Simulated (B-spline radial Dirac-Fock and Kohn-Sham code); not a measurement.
**Elastic scattering of 54.7 keV electrons by the Ds atom**

These are calculated numbers from a B-spline atomic structure program; the model is relativistic (Dirac) partial waves in the static field of the Dirac-Fock atom with Furness-McCarthy exchange, without polarisation or absorption potentials.

```csv
θ (°),dσ/dΩ (Å²/sr),Sherman function
0,163,0.000
0.5,131,0.000
1,78.2,0.000
2,23.6,0.000
4,3.78,0.000
8,0.456,0.002
12,0.129,0.002
16,0.0519,-0.001
24,0.0150,-0.017
32,0.00584,-0.022
45,0.00177,0.057
60,0.000646,0.243
75,0.000340,0.213
90,0.000245,-0.152
105,0.000221,-0.522
120,0.000227,-0.658
135,0.000244,-0.591
150,0.000262,-0.422
165,0.000275,-0.216
180,0.000279,0.000
```

The total elastic cross section is 0.437 Å², the first transport cross section 0.00609 Å² and the second, weighted with (3/2) sin²θ, 0.0114 Å². The mean deflection is ⟨1 − cos θ⟩ = 0.0139, and 0.34 % of the collisions scatter beyond 90°.

On this grid of angles the cross section has a minimum near 105°.
